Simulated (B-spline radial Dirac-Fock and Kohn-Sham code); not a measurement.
## Magnetic form factor of the 4f shell of Ra³⁶⁺

System: Ra³⁶⁺ in the configuration [Kr] 4d10 4f6.

Calculated with a radial finite-basis atomic code, using Dirac-Fock densities. ⟨j_K⟩ is the integral of the 4f radial density with the spherical Bessel function j_K(4πsr), s = sin θ/λ.

| s (Å⁻¹) | ⟨j0⟩ | ⟨j2⟩ | ⟨j4⟩ | ⟨j6⟩ |
| --- | --- | --- | --- | --- |
| 0 | 1.0000 | 0.0000 | 0.0000 | 0.0000 |
| 0.08 | 0.9939 | 0.0024 | 0.0000 | 0.0000 |
| 0.1 | 0.9905 | 0.0038 | 0.0000 | 0.0000 |
| 0.12 | 0.9863 | 0.0055 | 0.0000 | 0.0000 |
| 0.14 | 0.9814 | 0.0074 | 0.0000 | 0.0000 |
| 0.17 | 0.9728 | 0.0108 | 0.0000 | 0.0000 |
| 0.2 | 0.9625 | 0.0149 | 0.0001 | 0.0000 |
| 0.24 | 0.9464 | 0.0212 | 0.0002 | 0.0000 |
| 0.29 | 0.9227 | 0.0304 | 0.0004 | 0.0000 |
| 0.35 | 0.8894 | 0.0432 | 0.0008 | 0.0000 |
| 0.42 | 0.8445 | 0.0600 | 0.0016 | 0.0000 |
| 0.5 | 0.7867 | 0.0811 | 0.0030 | 0.0001 |
| 0.59 | 0.7155 | 0.1061 | 0.0055 | 0.0002 |
| 0.71 | 0.6146 | 0.1391 | 0.0105 | 0.0005 |
| 0.85 | 0.4953 | 0.1740 | 0.0190 | 0.0013 |
| 1.01 | 0.3661 | 0.2049 | 0.0320 | 0.0031 |
| 1.21 | 0.2271 | 0.2263 | 0.0517 | 0.0071 |
| 1.44 | 0.1069 | 0.2271 | 0.0754 | 0.0146 |

Radial moments of the shell: ⟨r²⟩ = 0.1296, ⟨r⁴⟩ = 0.02716, ⟨r⁶⟩ = 0.008420 in powers of bohr.
